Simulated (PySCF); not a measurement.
**A series of derivatives of C=CO[SiH3]**

Parent skeleton `[CH2:1]=[CH:2][O:3][SiH3:4]`; one hydrogen on atom 2 is replaced by X. Hydrogens on one atom are averaged.

- geometry from PBE0-D3(BJ)/def2-SVP
- NMR shieldings at PBE0/pcSseg-1/GIAO
- program: PySCF
- averaged over atoms made equivalent by symmetry, fast rotation or ring inversion, isolated molecule, one computed conformer, non-relativistic Hamiltonian

δ = σ(ref) − σ, references computed at the same level: ¹³C (σref 184.41), ²⁹Si (σref 351.99), ¹H (σref 31.27) against TMS; ¹⁷O (σref 334.56) vs H2O.

Parent (X = H): C1 94.3, C2 158.7, O3 105.5, Si4 -36.8, H(C1) 4.31, H(Si4) 4.86 ppm. Effects are Δδ = δ(X) − δ(H), positive for deshielding.

Task: Order these by the shift of C2, most shielded first.
A. X = 2-pyridyl
B. X = CCl3
C. X = 2-thienyl

Result: C (+1.6 ppm), A (+4.8 ppm), B (+6.4 ppm).

Task: Order these by the shift of H(C1), most shielded first.
A. X = OCHF2
B. X = 2-pyridyl
C. X = 2-thienyl
D. X = CCl3

Result: A (-0.58 ppm), C (+0.38 ppm), D (+0.63 ppm), B (+1.28 ppm).

Experimental scales use liquid or dissolved standards, which lie at an offset from isolated H2O (liquid H2O: subtract about 36 ppm).

Time and hardware: 5 timed runs behind this (PBE0/pcSseg-1 NMR shielding; inputs of 10 to 19 atoms) took 6.1 s to 2.1 min of wall time each (median 1.9 min), on one thread of Arm Neoverse V1 or Intel Xeon at 2.5 GHz. The hosts were shared, so the times are rough.
